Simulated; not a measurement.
`Cl[SiH2]CBr` + `CCCCBr` → `Cl[SiH2]Br` + `CCCCCBr`  (formal exchange of groups at the Si–C bond)

Calculated with an electronic-structure code (gas phase, PBE0-D4/def2-TZVP geometries, no zero-point term in ΔE). CCSD(T)/CBS is the MP2 limit (def2-TZVPP, def2-QZVPP) plus CCSD(T) − MP2 in def2-TZVPP, frozen cores. Functionals use def2-TZVPP. B3LYP here is the variant with VWN-RPA as its local correlation; programs differ in this. HSE06 is defined as in plane-wave codes. For Br outer-core shells are correlated without core-valence functions, which leaves a few kJ/mol of doubt a bond. Scalar relativity is left out up to krypton. One conformer a species, not always the lowest.

(1) Is it downhill or uphill in electronic energy at CCSD(T)/CBS, and by how much? (Estimate.)

(2) What do these levels give: BLYP-D4, r2SCAN-D4, PBE0-D4, B3LYP-D4, r2SCANh-D4, ωB97M-V, PBE, PBE0, r2SCAN0, HSE06, HF/def2-SVP, CCSD/CBS(def2)? (Best estimate.)

Largest T1 diagnostic among the species: 0.008.

## Answers

(1) The calculation gave: Downhill: ΔE = -112.9 kJ/mol.

(2) The calculation gave: BLYP-D4 -102.6, r2SCAN-D4 -113.3, PBE0-D4 -112.6, B3LYP-D4 -107.8, r2SCANh-D4 -114.6, ωB97M-V -111.7, PBE -108.7, PBE0 -113.7, r2SCAN0 -116.6, HSE06 -113.6, HF/def2-SVP -124.6, CCSD/CBS(def2) -114.6 kJ/mol.

From BLYP to BHLYP (50 % exact exchange), in def2-TZVPP and without D4, ΔE moves by −10.3 kJ/mol. At CCSD(T), def2-SVP lies −8.7 kJ/mol from the extrapolated value and def2-TZVPP +3.8 kJ/mol. Leaving LDA and LC-ωPBE aside and taking each functional with its dispersion term where it has one, the values, not all of them listed here, spread over 13.9 kJ/mol, from r2SCAN0-D4 to BLYP-D4. LDA lies −4.0 kJ/mol from PBE without D4.

Wall times of runs on species here (5 to 17 atoms): PBE0-D4/def2-TZVPP single point (4 runs), 2.1 to 8.5 s each on 2 to 4 threads, plus one NVIDIA H100 GPU for 2 of the runs; PBE0-D4/def2-TZVP vibrational analysis (3 runs), 38 s to 2.3 min each on 2 to 4 threads, plus one NVIDIA H100 GPU for one of the runs. They ran on AMD EPYC 7R13 or Arm Neoverse V1 (where recorded). Some hosts and some GPUs were shared, so the times are rough. The program was a development build.
